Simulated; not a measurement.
Species: Sg+. Configuration: [Rn] 5f14 6d3 7s2. All-electron calculation, scalar-relativistic Kohn-Sham, BP86, spin-polarised, spherical densities, finite nucleus; open shells are filled with parallel spins first (spin-orbit coupling, left out, can overturn this in heavy ions); Fermi nuclear charge, rms radius 5.97 fm (estimated from 0.836 A^(1/3) + 0.57 fm). Program: a radial shooting solver on a logarithmic mesh with Libxc functionals.

Normalised radial functions P(r) = r R(r), r in bohr:

r           6p up
0.001934   0.0117
0.002269   0.0149
0.002642   0.0187
0.0031     0.0237
0.003609   0.0296
0.004235   0.0372
0.004931   0.0461
0.005786   0.0573
0.006736   0.0701
0.007905   0.0857
0.009276   0.1037
0.0108     0.1227
0.01267    0.1438
0.01475    0.1638
0.01731    0.1829
0.02016    0.1962
0.02365    0.2016
0.02754    0.1943
0.03231    0.1690
0.03792    0.1218
0.04415    0.0560
0.0518    -0.0319
0.06031   -0.1237
0.07077   -0.2114
0.08239   -0.2647
0.09669   -0.2648
0.1126    -0.1964
0.1321    -0.0545
0.155      0.1291
0.1805     0.2895
0.2118     0.3752
0.2465     0.3278
0.2893     0.1338
0.3368    -0.1375
0.3952    -0.4084
0.4601    -0.5404
0.54      -0.4682
0.6336    -0.1825
0.7377     0.2062
0.8657     0.6130
1.008      0.8932
1.183      1.0176
1.377      0.9757
1.616      0.8109
1.881      0.6025
2.207      0.3888
2.59       0.2195
3.015      0.1115
3.539      0.0466
4.119      0.0171
4.834      0.0048
5.628      0.0012
6.604      0.0002
7.689      0.0000
9.023      0.0000

6p up: eigenvalue -50.011 eV, 4 radial nodes at r = 0.0490, 0.139, 0.313, 0.682 bohr, <r> = 1.37 bohr, 90 % of the charge inside 1.97 bohr.

Time and hardware: the calculation behind this needed 0.35 s of wall time on one thread of Arm Neoverse V2. The host was shared with other jobs.
